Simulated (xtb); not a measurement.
F6Re (SMILES [F][Re+]([F])([F])([F])([F])[F]), charge +1, singlet, geometry from GFN2-xTB (such geometries of metal compounds can be far from the true shape) (the multiplicity is a formal guess).

The xtb input:
```
$ xtb mol.xyz --gfn 2 --chrg 1 --gbsa thf --json

# file mol.xyz
7

Re     0.00000000    -0.00000000    -0.00000000
F      1.06169028    -0.44249112    -1.29720893
F     -1.06169028     0.44249112     1.29720893
F     -1.08091769     0.73857109    -1.13660253
F     -0.84271367    -1.50480895    -0.17640667
F      0.84271367     1.50480895     0.17640667
F      1.08091769    -0.73857109     1.13660253
```

Question: Estimate the HOMO-LUMO gap that GFN2-xTB with GBSA(thf) (xtb) returns for this input.

Answer: 3.24 eV

Question: Estimate the total energy that GFN2-xTB with GBSA(thf) returns for this input.

Answer: -31.2977 Eh

Question: Give the partial charges in atom order at the level GFN2-xTB with GBSA(thf).

Answer: Re1 1.57, F2 -0.10, F3 -0.10, F4 -0.10, F5 -0.10, F6 -0.10, F7 -0.10
